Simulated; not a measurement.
Reactions of `[OH][Ga]([SH])[SiH2]F`.

Calculated with an electronic-structure code (gas phase, PBE0-D4/def2-TZVP geometries, no zero-point term in ΔE). CCSD(T)/CBS is the MP2 limit (def2-TZVPP, def2-QZVPP) plus CCSD(T) − MP2 in def2-TZVPP, frozen cores. This one scheme is used for every species. DFT in def2-TZVPP. For Ga outer-core shells are correlated without core-valence functions, which leaves a few kJ/mol of doubt a bond. Scalar relativity is left out up to krypton. One conformer a species, not always the lowest.

```tsv
reaction	PBE0-D4 (kJ/mol)	HF/CBS(def2) (kJ/mol)	ωB97M-V (kJ/mol)	ωB97X-V (kJ/mol)	CCSD(T)/CBS(def2) (kJ/mol)
`[OH][Ga]([SH])[SiH2]F` + `CCC` → `C[CH](C)[Ga]([OH])[SH]` + `F[SiH3]`	38	37	29	31	22
`[OH][Ga]([SH])[SiH2]F` + `OCO` → `OCO[SiH2]F` + `[OH][GaH][SH]`	-85	-122	-103	-101	-99
`[OH][Ga]([SH])[SiH2]F` + `[SiH3]O[SiH3]` → `[OH][GaH][SiH2]F` + `[SiH3]O[SiH2]S`	24	37	23	24	28
`[OH][Ga]([SH])[SiH2]F` + `OC(S)S` → `[OH][Ga]([SH])[SH]` + `OC(S)[SiH2]F`	-115	-134	-123	-120	-122
`[OH][Ga]([SH])[SiH2]F` + `C=C[SiH2]O` → `C=C[SiH2]O[SiH2]F` + `[OH][GaH][SH]`	-111	-154	-127	-125	-126
`[OH][Ga]([SH])[SiH2]F` + `BOC` → `C[O][Ga]([OH])[SH]` + `B[SiH2]F`	140	121	139	130	131
`[OH][Ga]([SH])[SiH2]F` + HCl → `F[SiH2]Cl` + `[OH][GaH][SH]`	-90	-116	-102	-99	-97
`[OH][Ga]([SH])[SiH2]F` + `CC(C)O[SiH2]Cl` → `F[SiH2]O[SiH2]Cl` + `C[CH](C)[Ga]([OH])[SH]`	-149	-171	-161	-155	-172
```

Largest T1 diagnostic: 0.015, for `[OH][GaH][SiH2]F`.

Wall-clock times of runs on species here: PBE0-D4/def2-TZVP vibrational analysis (16 runs), 1.5 s to 4 min each. They ran on 2 to 4 threads of various AMD EPYC, Arm Neoverse and Intel Xeon processors (where recorded), plus one NVIDIA H100 GPU for one of the runs. Some shared hosts and GPUs; development build.
